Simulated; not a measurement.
`B[Se]C=O` + `CF` → `B[Se]CF` + `C=O` at 500 K and 1 bar (formal exchange of groups at the Se–C bond).

Gas-phase electronic energies from the program, PBE0-D4/def2-TZVP geometries. CBS: MP2 limit from def2 TZ/QZ plus the TZ coupled-cluster correction, frozen cores. This one scheme is used for every species. For Se outer-core shells are correlated without core-valence functions, which leaves a few kJ/mol of doubt a bond. Scalar relativity is left out up to krypton. One conformer a species, not always the lowest.

| species | CCSD(T)/CBS energy (Eh) | H − E (kJ/mol) | S (J/(mol·K)) |
| --- | --- | --- | --- |
| `B[Se]C=O` | -2540.51661 | 139.8 | 355.9 |
| `CF` | -139.63461 | 122.2 | 244.8 |
| `B[Se]CF` | -2565.74152 | 172.3 | 369.1 |
| `C=O` | -114.39408 | 87.9 | 238.5 |

H − E and S are ideal-gas, rigid-rotor, harmonic terms from PBE0-D4/def2-TZVP, for one conformer and one mirror image of each species. 1 Eh = 2625.50 kJ/mol, R = 8.31446 J/(mol·K).

**Question.** By hand: ΔE, ΔH, ΔS and ΔG.

**Answer.** ΔE = (-2565.74152) + (-114.39408) − (-2540.51661) − (-139.63461) = 0.01562 Eh = 41.0 kJ/mol. Δ(H − E) = 172.3 + 87.9 − 139.8 − 122.2 = -1.8, so ΔH = 39.2 kJ/mol. ΔS = 369.1 + 238.5 − 355.9 − 244.8 = 6.9 J/(mol·K). ΔG = 39.2 − 500 × (6.9)/1000 = 35.8 kJ/mol.

**Question.** By hand: the equilibrium constant, and the temperature at which ΔG would vanish if ΔH and ΔS stayed fixed.

**Answer.** log₁₀ K = −ΔG/(RT ln 10) = -3.7. ΔG = 0 at ΔH/ΔS = 5681 K, far beyond where these terms or the molecules hold.

The number of gas molecules stays the same, so ΔS is small and ΔH decides. A doubt of 5 kJ/mol in ΔE shifts log₁₀ K by 0.5 here. Other conformers and mirror images would add mixing entropy, several J/(mol·K) or more a flexible species. Modes under 60 cm⁻¹, often nearly free rotors, make the harmonic entropy too high. These are equilibria of isolated gas molecules and say nothing of rates. Largest T1 diagnostic: 0.016 (customary marks: 0.02 for closed shells, 0.045 for open ones).

Wall-clock times of runs on species here (4 to 8 atoms): PBE0-D4/def2-TZVP relaxation (4 runs), 4.1 to 87 s each; PBE0-D4/def2-TZVP vibrational analysis (4 runs), 4 s to 2.4 min each. They ran on 2 threads of Arm Neoverse V1 (where recorded). Some hosts were shared with other jobs. The program was a development build.
